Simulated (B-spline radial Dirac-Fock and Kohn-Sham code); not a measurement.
## Cf⁴⁰⁺: scattering cross sections and density moments

System: Cf⁴⁰⁺ in the configuration 1s2 2s2 2p6 3s2 3p6 3d10 4s2 4p6 4d10 4f12.

Level of theory: Dirac-Fock orbitals of the configuration average with a finite nucleus; a B-spline atomic structure program.

```
Sum of ⟨r⟩                          : 11.84 bohr
Sum of ⟨r²⟩                         : 3.516 bohr²
Sum of ⟨1/r⟩                        : 829.75 per bohr
Langevin diamagnetic susceptibility : -2.78 × 10⁻⁶ cm³/mol
Lamb shielding (α²/3)Σ⟨1/r⟩         : 14730 ppm
```

Coherent scattering is the Thomson cross section weighted by f₀², without anomalous dispersion; incoherent scattering is Klein-Nishina weighted by S. The Lamb formula is the non-relativistic shielding expression. Electron correlation is left out. A dash stands where the photon energy is too low for the impulse approximation behind that column.

| hν (keV) | coherent (b) | incoherent (b) | incoherent per electron (b) |
| --- | --- | --- | --- |
| 1 | 2231 | – | – |
| 5 | 2085 | – | – |
| 8.0478 | 1876 | – | – |
| 10 | 1721 | – | – |
| 30 | 621.5 | 11.88 | 0.205 |
| 100 | 107.1 | 20.57 | 0.355 |
| 500 | 6.260 | 15.92 | 0.275 |
| 1000 | 1.676 | 11.99 | 0.207 |

Incoherent scattering overtakes coherent scattering between 100 and 500 keV.

Values without a named source are computed, but for edge energies of neutral atoms, which are taken from tables.
